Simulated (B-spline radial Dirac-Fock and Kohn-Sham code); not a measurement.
**Magnetic form factor of the 5d shell of Ac¹⁷⁺**

System: Ac¹⁷⁺, [Xe] 4f14 5d4.

Level of theory: configuration-average Dirac-Fock orbitals; a radial atomic solver. ⟨j_K⟩ is the integral of the 5d radial density with the spherical Bessel function j_K(4πsr), s = sin θ/λ.

| s (Å⁻¹) | ⟨j0⟩ | ⟨j2⟩ | ⟨j4⟩ |
| --- | --- | --- | --- |
| 0 | 1.0000 | 0.0000 | 0.0000 |
| 0.08 | 0.9616 | 0.0153 | 0.0001 |
| 0.1 | 0.9405 | 0.0235 | 0.0002 |
| 0.12 | 0.9153 | 0.0333 | 0.0004 |
| 0.14 | 0.8862 | 0.0445 | 0.0007 |
| 0.17 | 0.8362 | 0.0634 | 0.0015 |
| 0.21 | 0.7594 | 0.0915 | 0.0034 |
| 0.25 | 0.6744 | 0.1212 | 0.0065 |
| 0.29 | 0.5845 | 0.1506 | 0.0110 |
| 0.35 | 0.4485 | 0.1905 | 0.0207 |
| 0.42 | 0.2999 | 0.2250 | 0.0367 |
| 0.5 | 0.1584 | 0.2432 | 0.0594 |
| 0.6 | 0.0369 | 0.2328 | 0.0899 |
| 0.71 | -0.0270 | 0.1889 | 0.1179 |
| 0.85 | -0.0333 | 0.1128 | 0.1339 |
| 1.01 | 0.0029 | 0.0382 | 0.1216 |
| 1.21 | 0.0415 | -0.0068 | 0.0787 |
| 1.44 | 0.0468 | -0.0069 | 0.0290 |

Radial moments of the shell: ⟨r²⟩ = 0.8282, ⟨r⁴⟩ = 0.9682, ⟨r⁶⟩ = 1.482 in powers of bohr.

Values without a named source are computed, but for edge energies of neutral atoms, which are taken from tables.
